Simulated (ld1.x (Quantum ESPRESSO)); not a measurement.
Pseudopotential generation for Sn (Z = 50): RRKJ, PBE, scalar-relativistic.

ld1.x (Quantum ESPRESSO) 7.5 was run on this input:

```
&input
   title='Sn', zed=50., rel=1, dft='PBE', iswitch=3,
   config='[Kr] 4d10 5s2 5p2 5d-2',
   nld=3, rlderiv=2.45, eminld=-3.0, emaxld=5.0, deld=0.02
 /
 &inputp
   pseudotype=2, tm=.false., rho0=0.02, lloc=1,
   nlcc=.true., rcore=1.00,
   file_pseudopw='Sn.UPF', file_wfcaegen='ae.wfc', file_wfcncgen='nc.wfc', file_beta='beta', file_chi='chi'
 /
3
5S  1  0   2.00   0.00  2.20  2.20  0.0
5D  3  2  -2.00   0.25  1.90  1.90  0.0
5P  2  1   2.00   0.00  2.25  2.25  0.0
 &test
   configts(1)='5s2 5p2'
 /
```

Command:

```bash
ld1.x < Sn.in > Sn.out
```

The program printed (shortened: banner, matrices, multipoles, cross overlaps and the repeated all-electron block are left out):

```
[... start of the log left out ...]
     s(3P/3P) =  1.000000  <r> =   0.3377  <r2> =    0.1323  r(max) =   0.3013
     s(4S/4S) =  1.000000  <r> =   0.8186  <r2> =    0.7582  r(max) =   0.7412
     s(4P/4P) =  1.000000  <r> =   0.8859  <r2> =    0.8969  r(max) =   0.7890
     s(3D/3D) =  1.000000  <r> =   0.3146  <r2> =    0.1175  r(max) =   0.2498
     s(4D/4D) =  1.000000  <r> =   1.0991  <r2> =    1.4383  r(max) =   0.8829
     s(5S/5S) =  1.000000  <r> =   2.3966  <r2> =    6.5684  r(max) =   2.0147
     s(5P/5P) =  1.000000  <r> =   3.2510  <r2> =   12.4120  r(max) =   2.5548

     ------------------------ End of All-electron run ------------------------

     --------------------- Generating NC pseudopotential ---------------------

      Generating local pot.: lloc=1, matching radius rcloc =   2.2500

      Computing core charge for nlcc:

       r > 1.00 : true rho core
       r < 1.00 : rho core = a sin(br)/r    a=  28.33  b=   2.41

      Integrated core pseudo-charge :  19.71

      Wfc   5S  rcut= 2.199  Estimated cut-off energy=        9.49 Ry
      Using 4 Bessel functions for this wfc, rho(0) = 0.020
      This function has    0 nodes for 0 < r <    2.199
     Message from routine compute phi:
     negative determinant

      ld=   2.155530 f2ae -0.381760 faenor  0.246802
           2        1244        1243   100.78373611682032

 %%%%%%%%%%%%%%%%%%%%%%%%%%%%%%%%%%%%%%%%%%%%%%%%%%%%%%%%%%%%%%%%%%%%%%%%%%%%%%
     Error in routine compute_chi (1):
     n is too large
 %%%%%%%%%%%%%%%%%%%%%%%%%%%%%%%%%%%%%%%%%%%%%%%%%%%%%%%%%%%%%%%%%%%%%%%%%%%%%%

     stopping ...
```

The run stopped because the Bessel-function wave could not be built (negative determinant in compute_phi), and the routine for χ then failed on it.

The run took about 0.13 s on one core of a shared server CPU.
